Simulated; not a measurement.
The tungsten ion W3+, 71 electrons, occupied as [Xe] 4f14 5d3 (the NIST ground configuration). Method: scalar-relativistic Kohn-Sham, XLYP, spin-polarised, spherical densities, finite nucleus; open shells are filled with parallel spins first (spin-orbit coupling, left out, can overturn this in heavy ions); Fermi nuclear charge, rms radius 5.3658 fm; computed with a radial shooting solver on a logarithmic mesh with Libxc functionals.

Normalised radial functions P(r) = r R(r), r in bohr:

r	5s up	5d down	6s up
0.001662	0.0939	0.0000	0.0378
0.00192	0.1036	0.0000	0.0417
0.002235	0.1145	0.0000	0.0461
0.002602	0.1260	0.0001	0.0507
0.003005	0.1371	0.0001	0.0552
0.003498	0.1489	0.0002	0.0599
0.004072	0.1604	0.0002	0.0646
0.004703	0.1706	0.0003	0.0686
0.005475	0.1797	0.0005	0.0723
0.006374	0.1865	0.0008	0.0751
0.007361	0.1898	0.0011	0.0764
0.00857	0.1888	0.0017	0.0760
0.009897	0.1822	0.0024	0.0733
0.01152	0.1680	0.0036	0.0676
0.01341	0.1448	0.0054	0.0582
0.01549	0.1134	0.0077	0.0456
0.01803	0.0697	0.0113	0.0280
0.02099	0.0153	0.0163	0.0061
0.02425	-0.0447	0.0230	-0.0181
0.02823	-0.1136	0.0325	-0.0458
0.03286	-0.1826	0.0454	-0.0736
0.03795	-0.2405	0.0612	-0.0968
0.04418	-0.2836	0.0824	-0.1141
0.05102	-0.2968	0.1068	-0.1193
0.0594	-0.2711	0.1367	-0.1088
0.06915	-0.1978	0.1694	-0.0791
0.07986	-0.0850	0.2000	-0.0336
0.09297	0.0680	0.2272	0.0281
0.1082	0.2304	0.2426	0.0934
0.125	0.3586	0.2391	0.1446
0.1455	0.4254	0.2088	0.1707
0.168	0.3913	0.1503	0.1557
0.1956	0.2391	0.0570	0.0928
0.2278	-0.0110	-0.0608	-0.0091
0.263	-0.2832	-0.1798	-0.1186
0.3062	-0.5226	-0.2901	-0.2122
0.3565	-0.6246	-0.3580	-0.2466
0.4117	-0.5419	-0.3628	-0.2035
0.4793	-0.2665	-0.2940	-0.0809
0.5579	0.1395	-0.1533	0.0903
0.6444	0.5511	0.0295	0.2514
0.7501	0.9105	0.2477	0.3679
0.8663	1.1103	0.4500	0.3899
1.009	1.1458	0.6303	0.3031
1.174	1.0239	0.7544	0.1151
1.356	0.8170	0.8097	-0.1215
1.579	0.5697	0.8027	-0.3808
1.838	0.3492	0.7388	-0.5948
2.122	0.1933	0.6402	-0.7157
2.471	0.0893	0.5132	-0.7371
2.876	0.0347	0.3779	-0.6579
3.322	0.0119	0.2556	-0.5209
3.867	0.0031	0.1502	-0.3560
4.466	0.0007	0.0801	-0.2159
5.199	0.0001	0.0356	-0.1071
6.053	0.0000	0.0132	-0.0438
6.99	0.0000	0.0043	-0.0154
8.138	0.0000	0.0010	-0.0040

5s up: eigenvalue -108.33 eV, 4 radial nodes at r = 0.0218, 0.0871, 0.226, 0.531 bohr, <r> = 1.07 bohr, 90 % of the charge inside 1.53 bohr. 5d down (empty): eigenvalue -29.999 eV, 2 radial nodes at r = 0.211, 0.631 bohr, <r> = 1.79 bohr, 90 % of the charge inside 2.73 bohr. 6s up (empty): eigenvalue -29.028 eV, 5 radial nodes at r = 0.0218, 0.0870, 0.225, 0.516, 1.26 bohr, <r> = 2.58 bohr, 90 % of the charge inside 3.68 bohr.

The run behind this took 0.43 s on one thread (processor not recorded).
